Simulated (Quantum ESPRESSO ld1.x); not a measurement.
Input (ld1.x (Quantum ESPRESSO 7.5)):

```
 &input
    atom='Ta',
    iswitch=1,
    rel=2,
    dft='PZ',
    config='[Kr] 4d4 5s0 5p0',
    cau_fact=205.554,
    rel_dist='average',
    verbosity='high',
    lsmall=.true.,
    prefix='ld1',
    max_out_wfc=37,
    file_charge='ld1.rho',
 /
```

Command: `OMP_NUM_THREADS=1 ld1.x < ld1.in > ld1.out`

It prints (banner and zero overlaps left out):

```
     Program LD1 v.7.5 starts

     --------------------------- All-electron run ----------------------------

     dirac relativistic calculation

     atomic number is 73.00
     dft =PZ   lsd =0 sic =0 latt =0  beta=0.20 tr2=1.0E-14
     Exchange-correlation= PZ
                           (   1   1   0   0   0   0   0)
     mesh =2113 r(mesh) = 100.03704 a.u. xmin = -8.00 dx = 0.00800
     1 Ry =  13.60569312 eV, c = 205.55400000

     n l j   nl                  e(Ry)          e(Ha)          e(eV)
     Spin orbit split results
     1 0 0.5 1S 1( 2.00)   -4805.055316080   -2402.527658040 -65376.1080696
     2 0 0.5 2S 1( 2.00)    -883.633174800    -441.816587400 -12022.4418096
     2 1 0.5 2P 1( 2.00)    -850.048567017    -425.024283509 -11565.4999425
     2 1 1.5 2P 1( 4.00)    -812.942591604    -406.471295802 -11060.6474280
     3 0 0.5 3S 1( 2.00)    -273.951001398    -136.975500699  -3727.2932558
     3 1 0.5 3P 1( 2.00)    -258.866471421    -129.433235710  -3522.0577700
     3 1 1.5 3P 1( 4.00)    -250.776000647    -125.388000324  -3411.9813074
     4 0 0.5 4S 1( 2.00)    -119.492963255     -59.746481627  -1625.7845884
     4 1 0.5 4P 1( 2.00)    -113.030612432     -56.515306216  -1537.8598263
     4 1 1.5 4P 1( 4.00)    -110.609020500     -55.304510250  -1504.9123896
     3 2 1.5 3D 1( 4.00)    -223.945278805    -111.972639402  -3046.9307398
     3 2 2.5 3D 1( 6.00)    -221.971189666    -110.985594833  -3020.0718887
     4 2 1.5 4D 1( 1.60)     -99.479715958     -49.739857979  -1353.4904873
     4 2 2.5 4D 1( 2.40)     -98.913728254     -49.456864127  -1345.7898323
     5 0 0.5 5S 1( 0.00)     -66.378159417     -33.189079708   -903.1208671
     5 1 0.5 5P 1( 0.00)     -63.357973895     -31.678986948   -862.0291497
     5 1 1.5 5P 1( 0.00)     -62.361297455     -31.180648727   -848.4686759
     Averaged results
     1 0     1S 1( 2.00)   -4805.055316080   -2402.527658040 -65376.1080696
     2 0     2S 1( 2.00)    -883.633174800    -441.816587400 -12022.4418096
     2 1     2P 1( 6.00)    -825.311250075    -412.655625037 -11228.9315995
     3 0     3S 1( 2.00)    -273.951001398    -136.975500699  -3727.2932558
     3 1     3P 1( 6.00)    -253.472824238    -126.736412119  -3448.6734616
     4 0     4S 1( 2.00)    -119.492963255     -59.746481627  -1625.7845884
     4 1     4P 1( 6.00)    -111.416217810     -55.708108905  -1515.8948685
     3 2     3D 1(10.00)    -222.760825321    -111.380412661  -3030.8154291
     4 2     4D 1( 4.00)     -99.140123335     -49.570061668  -1348.8700943
     5 0     5S 1( 0.00)     -66.378159417     -33.189079708   -903.1208671
     5 1     5P 1( 0.00)     -62.693522935     -31.346761467   -852.9888339

     final scf error:  3.3E-15 reached in  19 iterations

     Etot =  -29068.192361 Ry,  -14534.096180 Ha, -395492.904902 eV

     Ekin =   30488.075364 Ry,   15244.037682 Ha,  414811.397318 eV
     Encl =  -66364.865015 Ry,  -33182.432508 Ha, -902939.987547 eV
     Eh   =    7299.912106 Ry,    3649.956053 Ha,   99320.363940 eV
     Exc  =    -491.314816 Ry,    -245.657408 Ha,   -6684.678612 eV
```

Run on one thread of a shared host, so times are rough (Intel(R) Xeon(R) Processor @ 2.60GHz): 0.65 s of CPU time, 0.69 s wall, 19 iterations on 2113 mesh points.
